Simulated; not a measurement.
`O=C[SiH2][SiH2][SiH3]` + NH₃ → `N[SiH2][SiH2][SiH3]` + `C=O`  (ligand exchange at the Si–C bond)

Calculated with an electronic-structure code (gas phase, PBE0-D4/def2-TZVP geometries, no zero-point term in ΔE). CCSD(T)/CBS adds triple-zeta CCSD(T) − MP2 to the extrapolated MP2 energy (def2 sets, frozen cores). This one scheme is used for every species. Functionals use def2-TZVPP. Each species was taken in one conformer, which may not be the lowest.

`O=C[SiH2][SiH2][SiH3]`:

```xyz
13

O     1.033   -0.285   -1.899
C     1.909   -0.228   -1.073
Si    1.521    0.163    0.779
Si   -0.724   -0.368    1.151
Si   -2.019    0.276   -0.692
H     2.967   -0.384   -1.392
H     2.497   -0.563    1.637
H     1.770    1.624    0.940
H    -1.172    0.338    2.384
H    -0.840   -1.834    1.388
H    -1.951   -0.749   -1.761
H    -3.436    0.420   -0.254
H    -1.554    1.590   -1.207
```

NH₃:

Z-matrix (Å, degrees):
```
N
H 1 1.013
H 1 1.013 2 107.1
H 1 1.013 2 107.1 3 -114.5
```

`N[SiH2][SiH2][SiH3]`:

```xyz
13

N     1.373    2.357    0.545
Si    0.059    1.249    0.674
Si    0.428   -0.581   -0.736
Si   -1.292   -2.148   -0.498
H     2.319    2.019    0.619
H     1.290    3.278    0.945
H    -1.177    1.970    0.265
H    -0.201    0.710    2.046
H     1.722   -1.234   -0.381
H     0.514   -0.145   -2.158
H    -2.600   -1.527   -0.843
H    -1.355   -2.626    0.909
H    -1.078   -3.322   -1.387
```

`C=O`:

```xyz
4

C    -0.002    0.003    0.003
O     0.535   -0.820   -0.677
H    -1.104    0.044    0.116
H     0.572    0.772    0.558
```

Is it downhill or uphill in electronic energy at CCSD(T)/CBS, and by how much? (Best estimate.)

The calculation gave: Downhill: ΔE = -12.2 kcal/mol.

What do these levels give: PBE-D4, ωB97X-V, ωB97M-V, PBE, r2SCAN, CCSD(T)/def2-TZVPP? (An estimate is asked.)

Computed: PBE-D4 -9.5, ωB97X-V -12.3, ωB97M-V -12.1, PBE -10.2, r2SCAN -11.6, CCSD(T)/def2-TZVPP -12.4 kcal/mol.

Largest T1 diagnostic among the species: 0.016.

The D4 term adds +1.1 kcal/mol with B3LYP and +0.7 kcal/mol with PBE0; it sums over pairs of atoms, weighted by their polarisabilities, and B3LYP, whose exchange is more repulsive, gets the larger term. In def2-TZVPP, CCSD(T) changes the Hartree–Fock value by +4.2 kcal/mol (the triples alone add +0.9 kcal/mol) and MP2 changes it by +3.2 kcal/mol. From PBE to PBE0 (25 % exact exchange), in def2-TZVPP and without D4, ΔE moves by −1.7 kcal/mol.

B3LYP here is the variant with VWN-RPA as its local correlation; programs differ in this.

Wall times of runs on species here (4 to 13 atoms): B97M-V/def2-TZVPP single point (2 runs), 1.1 to 1.2 s each on 2 threads; PBE0-D4/def2-TZVPP single point (4 runs), 0.35 to 5.5 s each on 2 to 4 threads; wB97X-V/def2-TZVPP single point (4 runs), 0.95 to 13 s each on 2 to 4 threads; PBE0-D4/def2-TZVP vibrational analysis (2 runs), 4 to 7.5 s each on 2 threads; PBE0-D4/def2-TZVP relaxation (4 runs), 2.4 s to 2.3 min each on 2 to 4 threads; CCSD(T)/def2-TZVPP single point (4 runs), 1 s to 5.5 min each on 2 to 4 threads. They ran on various AMD EPYC and Arm Neoverse processors (where recorded). Some hosts were shared, so the times are rough. The program was a development build.
